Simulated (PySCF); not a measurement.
Al2(mu-OMe)2(Cl)4 (C2H6Al2Cl4O2), SMILES C[O][Al]([Cl])[Cl].C[O][Al]([Cl])[Cl] (of the two monomers; the molecule is their bridged dimer), neutral, multiplicity 1.

Coordinates come from a r2SCAN-D4/def2-SVP optimisation. The isomer is the one that the SMILES or the coordinates give; other isomers of the formula were not compared. The values are those of a single conformer.

Level of theory: TDA-LC-ωPBE/def2-SVP (PySCF 2.14.0).

Vertical excitations. Isolated molecule, no solvent. State labels are in the subgroup C2h.

```json
[
 {"state": "S1", "symmetry": "Bu", "energy (eV)": "8.60", "λ (nm)": "144", "f": "0.044", "main pairs": "HOMO→LUMO 66 %, HOMO−1→LUMO+2 21 %"},
 {"state": "S2", "symmetry": "Bg", "energy (eV)": "8.66", "λ (nm)": "143", "f": "0.000", "main pairs": "HOMO−1→LUMO 63 %, HOMO→LUMO+2 26 %"},
 {"state": "S3", "symmetry": "Ag", "energy (eV)": "8.77", "λ (nm)": "141", "f": "0.000", "main pairs": "HOMO−2→LUMO 65 %, HOMO−3→LUMO+2 22 %"},
 {"state": "S4", "symmetry": "Au", "energy (eV)": "8.83", "λ (nm)": "140", "f": "0.000", "main pairs": "HOMO−3→LUMO 62 %, HOMO−2→LUMO+2 28 %"},
 {"state": "S5", "symmetry": "Ag", "energy (eV)": "9.12", "λ (nm)": "136", "f": "0.000", "main pairs": "HOMO→LUMO+1 33 %, HOMO−9→LUMO 30 %, HOMO−7→LUMO 7 %, HOMO−1→LUMO+4 7 %"},
 {"state": "S6", "symmetry": "Bg", "energy (eV)": "9.13", "λ (nm)": "136", "f": "0.000", "main pairs": "HOMO−5→LUMO 66 %, HOMO−6→LUMO+2 21 %"},
 {"state": "S7", "symmetry": "Au", "energy (eV)": "9.18", "λ (nm)": "135", "f": "0.233", "main pairs": "HOMO−4→LUMO 64 %, HOMO−7→LUMO+2 24 %"},
 {"state": "S8", "symmetry": "Ag", "energy (eV)": "9.27", "λ (nm)": "134", "f": "0.000", "main pairs": "HOMO−7→LUMO 52 %, HOMO−4→LUMO+2 24 %"},
 {"state": "S9", "symmetry": "Bu", "energy (eV)": "9.31", "λ (nm)": "133", "f": "0.265", "main pairs": "HOMO−6→LUMO 57 %, HOMO−5→LUMO+2 21 %"},
 {"state": "S10", "symmetry": "Au", "energy (eV)": "9.32", "λ (nm)": "133", "f": "0.000", "main pairs": "HOMO−1→LUMO+1 68 %, HOMO→LUMO+4 26 %"},
 {"state": "T1", "symmetry": "Bu", "energy (eV)": "8.17", "λ (nm)": "152", "f": "0", "main pairs": "HOMO→LUMO 60 %, HOMO−1→LUMO+2 27 %"},
 {"state": "T2", "symmetry": "Bg", "energy (eV)": "8.20", "λ (nm)": "151", "f": "0", "main pairs": "HOMO−1→LUMO 57 %, HOMO→LUMO+2 29 %"},
 {"state": "T3", "symmetry": "Ag", "energy (eV)": "8.36", "λ (nm)": "148", "f": "0", "main pairs": "HOMO−2→LUMO 59 %, HOMO−3→LUMO+2 22 %"},
 {"state": "T4", "symmetry": "Au", "energy (eV)": "8.42", "λ (nm)": "147", "f": "0", "main pairs": "HOMO−3→LUMO 57 %, HOMO−2→LUMO+2 28 %"}
]
```
Triplets are in the Tamm–Dancoff approximation.
